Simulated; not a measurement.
Cost and result for the atomization energy of CH₆BNSi, SMILES `B[SiH2]C=N` (10 atoms, 9 bonds).

Z-matrix (Å, degrees):
```
Si
C 1 1.897
B 1 2.006 2 112.2
H 1 1.490 2 106.5 3 -127.3
H 1 1.496 2 108.4 3 115.7
N 2 1.268 1 126.1 3 122.8
H 2 1.098 1 118.0 3 -56.3
H 3 1.196 1 119.7 2 40.2
H 3 1.195 1 122.6 2 -141.7
H 6 1.023 2 111.3 1 0.8
```

Total charge 0; spin multiplicity 1. Geometry: relaxed with PBE0-D4/def2-TZVP. It is one conformer, not always the lowest. Program: an electronic-structure code. All runs use 2 threads of an Arm Neoverse V2 on a shared host. Times are those of one run each, without the atoms' runs, and a repeat can differ threefold. Electronic energies, without spin–orbit coupling; frozen cores. CCSD(T)/CBS adds CCSD(T) − MP2 in def2-TZVPP to the MP2 limit, and its time is that of the two runs behind it. T1 = 0.014. B3LYP takes the VWN-RPA correlation (the form of Gaussian; ORCA's B3LYP/G).

CCSD(T)/CBS is a level of theory with its own doubt, some kJ/mol a heavy atom from the limit and from the frozen cores, so smaller differences don't rank the functionals.

| level | functions | wall time | atomization (kJ/mol) | difference from CCSD(T)/CBS | per bond |
| --- | --- | --- | --- | --- | --- |
| LDA (SPW92)/def2-TZVPP | 219 | 1.2 s | 3843.6 | 459.4 | 51.0 |
| PBE-D4/def2-TZVPP (with forces) | 219 | 2.6 s | 3456.2 | 72.0 | 8.0 |
| PBE0-D4/def2-TZVPP | 219 | 2.6 s | 3397.0 | 12.8 | 1.4 |
| CCSD(T)/def2-SVP | 90 | 2.6 s | 3188.6 | -195.6 | -21.7 |
| BHLYP-D4/def2-TZVPP | 219 | 2.7 s | 3326.4 | -57.8 | -6.4 |
| B3LYP-D4/def2-TZVPP (with forces) | 219 | 4 s | 3417.9 | 33.7 | 3.7 |
| r2SCANh-D4/def2-TZVPP | 219 | 4.3 s | 3377.0 | -7.2 | -0.8 |
| B2PLYP/def2-TZVPP | 219 | 4.8 s | 3366.5 | -17.7 | -2.0 |
| PBE-QIDH/def2-TZVPP | 219 | 5 s | 3358.6 | -25.6 | -2.9 |
| ωB97M-V/def2-TZVPP (with forces) | 219 | 11 s | 3408.4 | 24.2 | 2.7 |
| MP2/def2-QZVPP | 421 | 21 s | 3369.2 | -15.0 | -1.7 |
| CCSD(T)/def2-TZVPP | 219 | 63 s | 3294.5 | -89.7 | -10.0 |
| CCSD(T)/CBS(def2) | – | 84 s | 3384.2 | 0.0 | 0.0 |

From PBE to PBE0 (25 % exact exchange), in def2-TZVPP and without D4, the atomization energy moves by −56.5 kJ/mol: exact exchange takes away binding that semilocal exchange gives to molecules. At CCSD(T), def2-SVP lies −195.7 kJ/mol from the extrapolated value and def2-TZVPP −89.7 kJ/mol: correlation converges slowly with the basis, and small sets miss more of it in the bonded molecule than in its fragments. The D4 term adds +27.7 kJ/mol with B3LYP and +14.5 kJ/mol with PBE0; it sums over pairs of atoms, weighted by their polarisabilities, and B3LYP, whose exchange is more repulsive, gets the larger term.
